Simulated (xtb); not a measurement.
xtb input (GFN2-xTB):

```bash
xtb mol.xyz --gfn 2 --ohess tight --chrg 0 --uhf 1
```
mol.xyz:
```
8

F     -0.13557358     2.23847292     0.42833002
C     -0.15177783     0.92249088     0.17067520
C     -1.34008570     0.18820701    -0.09856986
C     -0.97527721    -1.08346748    -0.33571769
S      0.65279740    -1.46470971    -0.19465529
C      1.03593384     0.24799350     0.12456658
H     -2.32531002     0.64369276    -0.10519835
H      2.06094805     0.54174304     0.31790954
```

End of the output:

```
   ------------------------------------------------------------------------
    298.15    0.605843E-02    0.506502E-01    0.348789E-01    0.157713E-01
   ------------------------------------------------------------------------

         :::::::::::::::::::::::::::::::::::::::::::::::::::::
         ::                  THERMODYNAMIC                  ::
         :::::::::::::::::::::::::::::::::::::::::::::::::::::
         :: total free energy         -17.411571841092 Eh   ::
         ::.................................................::
         :: total energy              -17.427343123603 Eh   ::
         :: zero point energy           0.044591782786 Eh   ::
         :: G(RRHO) w/o ZPVE           -0.028820500275 Eh   ::
         :: G(RRHO) contrib.            0.015771282511 Eh   ::
         :::::::::::::::::::::::::::::::::::::::::::::::::::::

optimized geometry written to: xtbopt.xyz

           -------------------------------------------------
          | TOTAL ENERGY              -17.427343123603 Eh   |
          | TOTAL ENTHALPY            -17.376692907235 Eh   |
          | TOTAL FREE ENERGY         -17.411571841092 Eh   |
          | GRADIENT NORM               0.000118803249 Eh/α |
          | HOMO-LUMO GAP               3.304120854163 eV   |
           -------------------------------------------------

------------------------------------------------------------------------
------------------------------------------------------------------------
 total:
 SCF:
 ANC optimizer:
 analytical hessian:
```
